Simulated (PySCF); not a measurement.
**29Si chemical shifts**

Level of theory: coordinates at the GFN2-xTB level, PBE0/pcSseg-1 with gauge-including orbitals, in PySCF 2.14.0 with density-fitted response routines (non-relativistic, averaged over atoms made equivalent by symmetry, fast rotation or ring inversion, single conformer, no solvent).

Shieldings were converted by a linear fit to measured shifts: 29Si (scatter 8.9 ppm rms, 25.8 ppm with the 6 outliers that the fit left out vs TMS, solution or neat liquid). A few per cent of atoms miss by over 2 rms, more outside the fitted compound classes.

Problem. Give the 29Si shifts of `C=N[SiH2][Si@H](N=C)OC`, `CC[SiH2]CN([SiH3])[SiH3]`, `N#CCC[Si@H](N)O[SiH3]`, `CCC[C@@H]([SiH3])C(=C=O)C=O`.

Solution. 
| compound | environment | δ (ppm) |
| --- | --- | --- |
| [CH2:1]=[N:2][SiH2:3][Si@H:4]([N:5]=[CH2:6])[O:7][CH3:8] | Si4: silicon bonded to N, O, Si, H | -21.0 |
| [CH2:1]=[N:2][SiH2:3][Si@H:4]([N:5]=[CH2:6])[O:7][CH3:8] | Si3: silicon bonded to N, Si, 2 H | -45.2 |
| [CH3:1][CH2:2][SiH2:3][CH2:4][N:5]([SiH3:6])[SiH3:7] | Si6/7: silicon bonded to N, 3 H (×2) | -43.5 |
| [CH3:1][CH2:2][SiH2:3][CH2:4][N:5]([SiH3:6])[SiH3:7] | Si3: silicon bonded to 2 C, 2 H | -48.4 |
| [N:1]#[C:2][CH2:3][CH2:4][Si@H:5]([NH2:6])[O:7][SiH3:8] | Si5: silicon bonded to C, N, O, H | -26.1 |
| [N:1]#[C:2][CH2:3][CH2:4][Si@H:5]([NH2:6])[O:7][SiH3:8] | Si8: silicon bonded to O, 3 H | -41.3 |
| CCC[C@@H]([SiH3])C(=C=O)C=O | silicon bonded to C, 3 H | -57.8 |

Problem. Match the shifts 9.5, -18.7, -52.8, -72.2 ppm to `O=C[C@@H]1[SiH2]C[C@@H]1OC1CC1`, `C[Si](C)(C)Oc1ccco1`, `C=C[Si@@H]1NC[C@@H](CF)N1`, `C=C(C)C[C@H]1OCC(=O)[SiH2]1`.

Solution. 9.5: C[Si](C)(C)Oc1ccco1 (silicon bonded to 3 C, O); -18.7: C=C[Si@@H]1NC[C@@H](CF)N1 (silicon bonded to C, 2 N, H, in a 5-membered ring); -52.8: O=C[C@@H]1[SiH2]C[C@@H]1OC1CC1 (silicon bonded to 2 C, 2 H, in a 4-membered ring); -72.2: C=C(C)C[C@H]1OCC(=O)[SiH2]1 (silicon bonded to 2 C, 2 H, in a 5-membered ring).

Cost: 8 timed runs behind this (PBE0/pcSseg-1 NMR shielding; inputs of 18 to 22 atoms) needed 41 s to 1.7 min of wall time each (median 71 s), on one thread of various Arm Neoverse and Intel Xeon processors (where recorded). Some hosts were shared with other jobs.
